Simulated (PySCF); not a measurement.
Does the answer move with the share of exact exchange?

C2H5GeN.
Cartesian coordinates in Å at the PBE0-D3(BJ)/def2-SVP level; atoms count from 1:
```
atom  x, y, z in Å
C1    -1.250   -0.385   -0.003
Ge2    0.360    0.689   -0.158
C3     1.869   -0.445    0.257
N4     2.759   -1.143    0.515
H5    -1.342   -0.781    1.018
H6    -1.211   -1.227   -0.707
H7    -2.132    0.230   -0.228
H8     0.407    1.840    0.856
H9     0.598    1.204   -1.583
```

PySCF, def2-SVPD basis, density fitting, gas phase, PBE0-D3(BJ)/def2-SVP geometry; singlet excitations by full TDDFT with frozen cores, triplets by Tamm–Dancoff TDDFT and ionisation energies by ΔSCF, from the lowest of the holes tried. One functional is left out:

| functional | exact exchange (%) | HOMO energy (eV) | LUMO energy (eV) | lowest singlet excitation (eV) | lowest triplet excitation (eV) | dipole moment (D) | mean polarisability (au) | vertical ionisation energy (eV) |
| --- | --- | --- | --- | --- | --- | --- | --- | --- |
| LDA | 0 | -8.24 | -1.47 | 6.88 | 6.12 | 4.376 | 60.8 | 11.38 |
| PBE | 0 | -8.08 | -1.27 | 6.93 | 5.95 | 4.243 | 59.8 | 11.09 |
| PBE0 | 25 | -9.37 | -0.39 | 7.15 | 5.84 | 4.327 | 57.7 | 11.44 |
| BHandHLYP | 50 | -10.53 | 0.32 | 6.98 | 5.69 | 4.420 | 56.3 | 11.60 |

Task: Predict the row of B3LYP (20 % exact exchange) by straight lines through the other rows, and check it.

Result: 
```json
{"property": "HOMO energy (eV)", "line": "-9.11", "computed": "-9.13", "computed − line": "-0.02", "PBE0 (25 %), for comparison": "-9.37"}
{"property": "LUMO energy (eV)", "line": "-0.66", "computed": "-0.65", "computed − line": "+0.01", "PBE0 (25 %), for comparison": "-0.39"}
{"property": "lowest singlet excitation (eV)", "line": "6.99", "computed": "7.09", "computed − line": "+0.10", "PBE0 (25 %), for comparison": "7.15"}
{"property": "lowest triplet excitation (eV)", "line": "5.89", "computed": "5.90", "computed − line": "+0.01", "PBE0 (25 %), for comparison": "5.84"}
{"property": "dipole moment (D)", "line": "4.344", "computed": "4.336", "computed − line": "-0.008", "PBE0 (25 %), for comparison": "4.327"}
{"property": "mean polarisability (au)", "line": "58.5", "computed": "58.3", "computed − line": "-0.2", "PBE0 (25 %), for comparison": "57.7"}
{"property": "vertical ionisation energy (eV)", "line": "11.39", "computed": "11.39", "computed − line": "0.00", "PBE0 (25 %), for comparison": "11.44"}
```

Task: Which of these properties follows the share of exact exchange most closely, and which least?

Result: Most closely the HOMO energy, least the lowest singlet excitation; the correlations over the tabulated rows are HOMO energy -0.998, LUMO energy 0.992, mean polarisability -0.969, lowest triplet excitation -0.922, vertical ionisation energy 0.830, dipole moment 0.654, lowest singlet excitation 0.460. The HOMO energy moves by -0.475 eV for every 10 %. Functionals with the same share still differ in their other parts: at 0 % LDA and PBE differ by 0.16 eV in it.

Wall-clock times with 9 atoms in the input: TDDFT PBE0/def2-SVPD, 65 s; TDDFT BHandHLYP/def2-SVPD, 66 s; TDDFT B3LYP/def2-SVPD, 66 s; TDDFT LDA/def2-SVPD, 76 s; TDDFT PBE/def2-SVPD, 79 s. They ran on one thread of Arm Neoverse V1. Each time covers all that its run computed. The hosts were shared with other jobs.
